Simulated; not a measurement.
`CC(=O)O[Si](F)(Cl)Cl` + NH₃ → `N[Si](F)(Cl)Cl` + `CC(=O)O` at 500 K and 1 bar (ligand exchange at the Si–O bond).

Gas-phase electronic energies from the program, PBE0-D4/def2-TZVP geometries. CCSD(T)/CBS adds triple-zeta CCSD(T) − MP2 to the extrapolated MP2 energy (def2 sets, frozen cores). This one scheme is used for every species. Each species was taken in one conformer, which may not be the lowest.

| species | CCSD(T)/CBS energy (Eh) | H − E (kJ/mol) | S (J/(mol·K)) |
| --- | --- | --- | --- |
| `CC(=O)O[Si](F)(Cl)Cl` | -1536.92493 | 215.0 | 498.9 |
| NH₃ | -56.50880 | 108.2 | 211.8 |
| `N[Si](F)(Cl)Cl` | -1364.55198 | 129.3 | 406.6 |
| `CC(=O)O` | -228.87529 | 193.9 | 329.7 |

H − E and S are ideal-gas, rigid-rotor, harmonic terms from PBE0-D4/def2-TZVP, for one conformer and one mirror image of each species. 1 Eh = 2625.50 kJ/mol, R = 8.31446 J/(mol·K).

**Question.** By hand: ΔE, ΔH, ΔS and ΔG.

**Answer.** ΔE = (-1364.55198) + (-228.87529) − (-1536.92493) − (-56.50880) = 0.00646 Eh = 17.0 kJ/mol. Δ(H − E) = 129.3 + 193.9 − 215.0 − 108.2 = 0.0, so ΔH = 17.0 kJ/mol. ΔS = 406.6 + 329.7 − 498.9 − 211.8 = 25.6 J/(mol·K). ΔG = 17.0 − 500 × (25.6)/1000 = 4.2 kJ/mol.

**Question.** By hand: the equilibrium constant, and the temperature at which ΔG would vanish if ΔH and ΔS stayed fixed.

**Answer.** log₁₀ K = −ΔG/(RT ln 10) = -0.4. ΔG = 0 at ΔH/ΔS = 664 K.

TΔS isn't small against ΔH here. The sign of ΔG lies within the doubt. A doubt of 5 kJ/mol in ΔE shifts log₁₀ K by 0.5 here. Other conformers and mirror images would add mixing entropy, several J/(mol·K) or more a flexible species. Modes under 60 cm⁻¹, often nearly free rotors, make the harmonic entropy too high. These are equilibria of isolated gas molecules and say nothing of rates. Largest T1 diagnostic: 0.015 (customary marks: 0.02 for closed shells, 0.045 for open ones).

Wall-clock times of runs on species here (4 to 11 atoms): PBE0-D4/def2-TZVP relaxation (4 runs), 2.4 to 43 s each on 2 to 4 threads, plus one NVIDIA H100 GPU for one of the runs; PBE0-D4/def2-TZVP vibrational analysis (4 runs), 7.5 s to 2.8 min each on 2 to 4 threads, plus one NVIDIA H100 GPU for one of the runs. The processor was AMD EPYC 7R13 (where recorded). Some hosts and some GPUs were shared with other jobs. The program was a development build.
